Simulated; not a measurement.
Reactions of C$_{2}$H$_{5}$FO$_{2}$ (`OC(O)CF`).

Gas-phase electronic energies from the program, PBE0-D4/def2-TZVP geometries. CCSD(T)/CBS is the MP2 limit (def2-TZVPP, def2-QZVPP) plus CCSD(T) − MP2 in def2-TZVPP, frozen cores. This one scheme is used for every species. Functionals use def2-TZVPP. def2 core potentials past Kr. For Br, I outer-core shells are correlated without core-valence functions, which leaves a few kJ/mol of doubt a bond. Scalar relativity is left out up to krypton. One conformer a species, not always the lowest.

```csv
reaction,r2SCAN-D4 (eV),ωB97M-V (eV),B2PLYP (eV),CCSD(T)/CBS(def2) (eV)
`OC(O)CF` + `CCN` → `CCNCF` + `OCO`,0.06,0.07,0.04,0.08
`OC(O)CF` + HBr → `FCBr` + `OCO`,0.39,0.43,0.36,0.42
`OC(O)CF` + difluoromethane → `OC(CF)C(F)F` + H₂O,-0.25,-0.28,-0.22,-0.33
`OC(O)CF` + HI → `OC(O)I` + fluoromethane,0.28,0.37,0.29,0.30
```

Largest T1 diagnostic: 0.011, for `OC(CF)C(F)F`.

Wall-clock times of runs on species here: MP2/def2-QZVPP single point (6 runs), 5.5 to 40 s each. They ran on 2 to 8 threads of Arm Neoverse V1 or Intel Xeon Platinum 8581C (where recorded). Some shared hosts; development build.
